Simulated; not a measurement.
Program: an electronic-structure code. Geometries: PBE0-D4/def2-TZVP. ΔE: electronic, gas phase. CCSD(T)/CBS adds triple-zeta CCSD(T) − MP2 to the extrapolated MP2 energy (def2 sets, frozen cores). This one scheme is used for every species. DFT in def2-TZVPP. B3LYP here is the variant with VWN-RPA as its local correlation; programs differ in this. Each species was taken in one conformer, which may not be the lowest.

Consider the ligand exchange at the Si–N bond: `C[SiH2][NH][AlH2]` + `CCS` → `CCS[SiH2]C` + `[NH2][AlH2]`.

```json
{"level": "PBE-D4", "ΔE (kcal/mol)": "-2.8", "difference from CCSD(T)/CBS": "-2.2"}
{"level": "r2SCAN-D4", "ΔE (kcal/mol)": "-1.5", "difference from CCSD(T)/CBS": "-0.9"}
{"level": "PBE0-D4", "ΔE (kcal/mol)": "-2.1", "difference from CCSD(T)/CBS": "-1.5"}
{"level": "ωB97X-V", "ΔE (kcal/mol)": "-0.6", "difference from CCSD(T)/CBS": "0.0"}
{"level": "B2PLYP", "ΔE (kcal/mol)": "0.1", "difference from CCSD(T)/CBS": "0.7"}
{"level": "PBE", "ΔE (kcal/mol)": "-2.2", "difference from CCSD(T)/CBS": "-1.6"}
{"level": "r2SCAN", "ΔE (kcal/mol)": "-1.3", "difference from CCSD(T)/CBS": "-0.7"}
{"level": "PBE0", "ΔE (kcal/mol)": "-1.5", "difference from CCSD(T)/CBS": "-0.9"}
{"level": "B3LYP", "ΔE (kcal/mol)": "0.2", "difference from CCSD(T)/CBS": "0.8"}
{"level": "HF/def2-TZVPP", "ΔE (kcal/mol)": "2.5", "difference from CCSD(T)/CBS": "3.1"}
{"level": "MP2/def2-TZVPP", "ΔE (kcal/mol)": "-0.6", "difference from CCSD(T)/CBS": "0.0"}
{"level": "CCSD(T)/def2-TZVPP", "ΔE (kcal/mol)": "0.3", "difference from CCSD(T)/CBS": "0.9"}
{"level": "HF/def2-QZVPP", "ΔE (kcal/mol)": "2.7", "difference from CCSD(T)/CBS": "3.3"}
{"level": "MP2/def2-QZVPP", "ΔE (kcal/mol)": "-1.0", "difference from CCSD(T)/CBS": "-0.4"}
{"level": "HF/CBS(def2)", "ΔE (kcal/mol)": "2.7", "difference from CCSD(T)/CBS": "3.3"}
{"level": "MP2/CBS(def2)", "ΔE (kcal/mol)": "-1.5", "difference from CCSD(T)/CBS": "-0.9"}
{"level": "CCSD(T)/CBS", "ΔE (kcal/mol)": "-0.6", "difference from CCSD(T)/CBS": "0"}
```

Largest T1 diagnostic among the species: 0.011.

The D4 term adds −1.0 kcal/mol with B3LYP and −0.5 kcal/mol with PBE0; it sums over pairs of atoms, weighted by their polarisabilities, and B3LYP, whose exchange is more repulsive, gets the larger term. In def2-TZVPP, CCSD(T) changes the Hartree–Fock value by −2.2 kcal/mol (the triples alone add −0.5 kcal/mol) and MP2 changes it by −3.0 kcal/mol.

CCSD(T)/CBS has its own doubt, a few kJ/mol and more with outer-core shells, so smaller differences from it don't rank the levels.

Wall-clock times of runs on species here (6 to 15 atoms): PBE0-D4/def2-TZVPP single point (4 runs), 1.5 to 2.8 s each on 2 to 4 threads, plus one NVIDIA H100 GPU for one of the runs; wB97X-V/def2-TZVPP single point (4 runs), 3.7 to 8 s each on 2 to 4 threads, plus one NVIDIA H100 GPU for one of the runs; CCSD(T)/def2-TZVPP single point (4 runs), 4.6 s to 1.7 min each on 2 to 4 threads, plus one NVIDIA H100 GPU for one of the runs; CCSD(T)/def2-QZVPP single point, 77 s on 2 threads. They ran on various AMD EPYC, Arm Neoverse and Intel Xeon processors (where recorded). Some hosts and some GPUs were shared, and the program was a development build.
